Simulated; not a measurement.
`[GeH3][CH]1BOB1` + CH₃NH₂ → `C[NH][GeH3]` + `B1CBO1` at 500 K and 1 bar (ligand exchange at a Ge–C bond).

Computed with an electronic-structure code on PBE0-D4/def2-TZVP structures; ΔE is electronic, products minus reactants. CCSD(T)/CBS is the MP2 limit (def2-TZVPP, def2-QZVPP) plus CCSD(T) − MP2 in def2-TZVPP, frozen cores. For Ge outer-core shells are correlated without core-valence functions, which leaves a few kJ/mol of doubt a bond. Scalar relativity is left out up to krypton.

| species | CCSD(T)/CBS energy (Eh) | H − E (kJ/mol) | S (J/(mol·K)) |
| --- | --- | --- | --- |
| `[GeH3][CH]1BOB1` | -2242.59154 | 230.3 | 404.7 |
| CH₃NH₂ | -95.75281 | 191.8 | 270.3 |
| `C[NH][GeH3]` | -2173.06430 | 241.1 | 362.9 |
| `B1CBO1` | -165.27505 | 176.7 | 312.5 |

H − E and S are ideal-gas, rigid-rotor, harmonic terms from PBE0-D4/def2-TZVP, for one conformer and one mirror image of each species. 1 Eh = 2625.50 kJ/mol, R = 8.31446 J/(mol·K).

Q: By hand: ΔE, ΔH, ΔS and ΔG.

A: ΔE = (-2173.06430) + (-165.27505) − (-2242.59154) − (-95.75281) = 0.00500 Eh = 13.1 kJ/mol. Δ(H − E) = 241.1 + 176.7 − 230.3 − 191.8 = -4.3, so ΔH = 8.8 kJ/mol. ΔS = 362.9 + 312.5 − 404.7 − 270.3 = 0.4 J/(mol·K). ΔG = 8.8 − 500 × (0.4)/1000 = 8.6 kJ/mol.

Q: By hand: the equilibrium constant, and the temperature at which ΔG would vanish if ΔH and ΔS stayed fixed.

A: log₁₀ K = −ΔG/(RT ln 10) = -0.9. ΔG = 0 at ΔH/ΔS = 22000 K, far beyond where these terms or the molecules hold.

The number of gas molecules stays the same, so ΔS is small and ΔH decides. A doubt of 5 kJ/mol in ΔE shifts log₁₀ K by 0.5 here. Other conformers and mirror images would add mixing entropy, several J/(mol·K) or more a flexible species. These are equilibria of isolated gas molecules and say nothing of rates. Largest T1 diagnostic: 0.014 (customary marks: 0.02 for closed shells, 0.045 for open ones).

Wall times of runs on species here (7 to 11 atoms): PBE0-D4/def2-TZVPP single point (4 runs), 1.1 to 4 s each; MP2/def2-QZVPP single point (4 runs), 4.9 to 35 s each; PBE0-D4/def2-TZVP relaxation (4 runs), 4.4 to 31 s each; CCSD(T)/def2-TZVPP single point (4 runs), 7 s to 2.7 min each; PBE0-D4/def2-TZVP vibrational analysis (4 runs), 25 s to 2.8 min each. They ran on 2 to 4 threads of Arm Neoverse V1 or Intel Xeon 6975P-C (where recorded). Some hosts were shared, so the times are rough. The program was a development build.
